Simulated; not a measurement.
The numbers below are computed, except where a source is named.
Ar3+, 15 electrons, occupied as [Ne] 3s2 3p3. Level of theory: scalar-relativistic Kohn-Sham, XLYP, spin-unpolarised, spherical densities, finite nucleus; Fermi nuclear charge, rms radius 3.4274 fm (a radial shooting solver on a logarithmic mesh with Libxc functionals).

Radial electron density D(r) = 4 pi r^2 rho(r):

| r (bohr) | D(r) (e/bohr) |
|---|---|
| 0.003179 | 0.4610 |
| 0.003613 | 0.5849 |
| 0.00414 | 0.7515 |
| 0.004705 | 0.9491 |
| 0.005348 | 1.195 |
| 0.006078 | 1.500 |
| 0.006908 | 1.877 |
| 0.007851 | 2.338 |
| 0.008995 | 2.938 |
| 0.01022 | 3.623 |
| 0.01162 | 4.441 |
| 0.01321 | 5.407 |
| 0.01501 | 6.531 |
| 0.01706 | 7.821 |
| 0.01954 | 9.368 |
| 0.02221 | 10.97 |
| 0.02525 | 12.69 |
| 0.02869 | 14.46 |
| 0.03261 | 16.22 |
| 0.03706 | 17.85 |
| 0.04246 | 19.33 |
| 0.04826 | 20.35 |
| 0.05485 | 20.89 |
| 0.06234 | 20.88 |
| 0.07085 | 20.30 |
| 0.08118 | 19.15 |
| 0.09226 | 17.74 |
| 0.1049 | 16.29 |
| 0.1192 | 15.10 |
| 0.1355 | 14.49 |
| 0.154 | 14.66 |
| 0.1764 | 15.72 |
| 0.2005 | 17.34 |
| 0.2278 | 19.13 |
| 0.259 | 20.54 |
| 0.2943 | 21.03 |
| 0.3345 | 20.26 |
| 0.3832 | 18.01 |
| 0.4356 | 14.88 |
| 0.495 | 11.38 |
| 0.5626 | 8.168 |
| 0.6395 | 5.796 |
| 0.7326 | 4.443 |
| 0.8327 | 4.125 |
| 0.9464 | 4.326 |
| 1.076 | 4.561 |
| 1.222 | 4.469 |
| 1.389 | 3.933 |
| 1.592 | 3.006 |
| 1.809 | 2.045 |
| 2.056 | 1.215 |
| 2.337 | 0.6262 |
| 2.656 | 0.2775 |
| 3.019 | 0.1043 |
| 3.459 | 0.02967 |
| 3.931 | 0.007104 |
| 4.468 | 0.001316 |
| 5.078 | 0.0001846 |

D(r) has 3 maxima, at r = 0.0585, 0.292, 1.12 bohr, and minima at 0.141, 0.826 bohr, inside which lie 2.17, 10.41 electrons.

The calculation behind this took 0.1 s on one thread (processor not recorded).
